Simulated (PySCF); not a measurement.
Heteroatom series: isoheterole (benzo[c]). Isolated molecules, 0 K electronic values unless said otherwise. Strings in code marks are SMILES.

The numbers are results of PBE-D3(BJ)/def2-TZVP // PBE-D3(BJ)/def2-SVP (PySCF), not measurements. Delta-SCF ions had no search for a lower state. 

```
species                                    vertical ionisation energy (Delta-SCF) (eV)  dipole moment (D)  hole reorganisation energy (four-point) (eV)
-----------------------------------------  -------------------------------------------  -----------------  --------------------------------------------
E = [Te] (`c1ccc2c[te]cc2c1`)                                                     7.20               0.76                                         0.152
E = [AlH] (`[CH]1=c2ccccc2=[CH][AlH]1`)                                           7.17               0.76                                         0.247
E = [GaH] (`c1c2c(ccc1)=[CH][GaH][CH]=2`)                                         7.12               0.54                                         0.218
E = C(=O) (`C1(=O)C=c2c(cccc2)=C1`)                                               7.67               3.97                                         0.172
E = S(=O)(=O) (`O=S1(=O)C=c2ccccc2=C1`)                                           7.96               5.42                                             –
E = B(C) (`B1(C=c2c(cccc2)=C1)C`)                                                 7.08               0.77                                         0.226
```
